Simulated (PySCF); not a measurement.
Isomers C6H9PSi:

A. SMILES [SiH3]Pc1ccccc1
B. SMILES Cc1cpcc([SiH3])c1
C. `c1(C)cccc([SiH3])p1`
D. `[SiH3]c1cc(C)pcc1`

Spectrum 1. $^{13}$C{$^{1}$H} NMR (computed): δ 178.9 (C), 164.4 (CH), 145.9 (CH), 142.0 (CH), 136.7 (C), 27.9 (CH3).

Spectrum 2. $^{13}$C{$^{1}$H} NMR (computed): δ 140.1 (C), 138.0 (CH), 134.3 (CH), 132.2 (CH).

Spectrum 3. $^{13}$C{$^{1}$H} NMR (computed): δ 181.7 (C), 171.4 (C), 143.1 (CH), 139.3 (CH), 133.2 (CH), 27.7 (CH3).

Spectrum 4. $^{13}$C{$^{1}$H} NMR (computed): δ 170.0 (CH), 165.5 (CH), 146.0 (C), 141.7 (C), 141.5 (CH), 28.6 (CH3).

Computed data (PySCF 2.14): geometry: GFN2-xTB, PBE0/pcSseg-1 with gauge-including orbitals. Non-relativistic Hamiltonian, one conformer, gas phase, fast rotation and ring inversion assumed for equivalent nuclei.

Referencing at the same level of theory: $^{13}$C (186.93 ppm) against TMS. Splittings of carbon signals by F and P are missing where no couplings were computed. Shifts are as computed. Against solution values, carbons near 30 ppm lie about +3 ppm off and those near 130 ppm about +5 ppm. Of 1211 compounds with measured shifts, 218 miss one by over three times the rms of a fit or turn the order of signals round; such compounds aren't used in these exercises.

Match each spectrum to its structure.

## Answers

1–D, 2–A, 3–C, 4–B.

- Spectrum 1 (D): 6 $^{13}$C signals; δC 27.9 is a methyl carbon on an aromatic ring; δC 178.9 is a substituted aromatic carbon.
- Spectrum 2 (A): 4 $^{13}$C signals; δC 138.0 is an aromatic CH; δC 134.3 is an aromatic CH.
- Spectrum 3 (C): 6 $^{13}$C signals; δC 139.3 is an aromatic CH; δC 133.2 is an aromatic CH.
- Spectrum 4 (B): 6 $^{13}$C signals; δC 28.6 is a methyl carbon on an aromatic ring; δC 170.0 is an aromatic CH.

Run times: 4 timed runs behind this (PBE0/pcSseg-1 NMR shielding; inputs of 17 atoms) took 26 to 94 s of wall time each, on one thread of Arm Neoverse V1 or Arm Neoverse V2 (where recorded). Some hosts were shared with other jobs, which can slow a run.
